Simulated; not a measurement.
All-electron atom: the thallium ion Tl64+ in [Ne] 3s2 3p5. Calculated with a radial shooting solver on a logarithmic mesh with Libxc functionals: scalar-relativistic Kohn-Sham, PBE, spin-unpolarised, spherical densities, point nucleus.

Unscreened Slater integrals over Kohn-Sham orbitals (eV). Empty in this configuration: 3d.

F0(3p,3p): 148.49
F2(3p,3p): 74.042
F0(3p,3s): 147.59
G1(3p,3s): 95.749
F0(3p,2p): 196.58
F2(3p,2p): 50.948
G0(3p,2p): 20.510
G2(3p,2p): 22.721
F0(3p,2s): 191.87
G1(3p,2s): 16.208
F0(3p,3d): 155.68
F2(3p,3d): 74.522
G1(3p,3d): 77.905
G3(3p,3d): 52.704
F0(3s,3s): 147.07
F0(3s,2p): 192.14
G1(3s,2p): 20.306
F0(3s,2s): 189.12
G0(3s,2s): 16.470
F0(3s,3d): 154.94
G2(3s,3d): 61.323
F0(2p,2p): 402.21
F2(2p,2p): 189.87
F0(2p,2s): 377.22
G1(2p,2s): 217.43
F0(2p,3d): 212.09
F2(2p,3d): 65.886
G1(2p,3d): 62.860
G3(2p,3d): 36.261
F0(2s,2s): 361.74
F0(2s,3d): 210.21
G2(2s,3d): 54.992
F0(3d,3d): 168.41
F2(3d,3d): 87.511
F4(3d,3d): 56.729

Derived for the open shells (J is the average intra-shell exchange parameter used in DFT+U). 3p: J = F2/5 = 14.81 eV.

Run time: the run behind this took 0.08 s (wall time) on one thread (processor not recorded).
